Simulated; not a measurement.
All-electron atom: Cm4+ in [Xe] 4f14 5d10 5f6 6s1 6p6 6f1 (not the ground configuration). All-electron calculation, scalar-relativistic Kohn-Sham, SCAN, spin-polarised, spherical densities, finite nucleus; open shells are filled with parallel spins first (spin-orbit coupling, left out, can overturn this in heavy ions); meta-GGA in the generalised Kohn-Sham scheme; Fermi nuclear charge, rms radius 5.8153 fm. Program: a radial shooting solver on a logarithmic mesh with Libxc functionals.

Unscreened Slater integrals over Kohn-Sham orbitals (cm^-1). They are taken over the spin-up orbitals.

integral,value
"F0(6f,6f)",53703
"F2(6f,6f)",29219
"F4(6f,6f)",19766
"F6(6f,6f)",14749
"F0(6f,5f)",68979
"F2(6f,5f)",13344
"F4(6f,5f)",5658.7
"F6(6f,5f)",3479.6
"G0(6f,5f)",3498.3
"G2(6f,5f)",4109.5
"G4(6f,5f)",3272.9
"G6(6f,5f)",2592.8
"F0(6f,6p)",66633
"F2(6f,6p)",18744
"G2(6f,6p)",4985.2
"G4(6f,6p)",3859.0
"F0(6f,6s)",67805
"G3(6f,6s)",2011.3
"F0(5f,5f)",178490
"F2(5f,5f)",90282
"F4(5f,5f)",59401
"F6(5f,5f)",43762
"F0(5f,6p)",142120
"F2(5f,6p)",63788
"G2(5f,6p)",40105
"G4(5f,6p)",30289
"F0(5f,6s)",160560
"G3(5f,6s)",50042
"F0(6p,6p)",125880
"F2(6p,6p)",69712
"F0(6p,6s)",135880
"G1(6p,6s)",85867
"F0(6s,6s)",150270

Derived for the open shells (J is the average intra-shell exchange parameter used in DFT+U). 5f: F4/F2 = 0.658, F6/F2 = 0.485, J = (286 F2 + 195 F4 + 250 F6)/6435 = 7513 cm^-1. 6f: F4/F2 = 0.676, F6/F2 = 0.505, J = (286 F2 + 195 F4 + 250 F6)/6435 = 2471 cm^-1.

The run behind this took 0.44 s of wall time on one thread (processor not recorded).
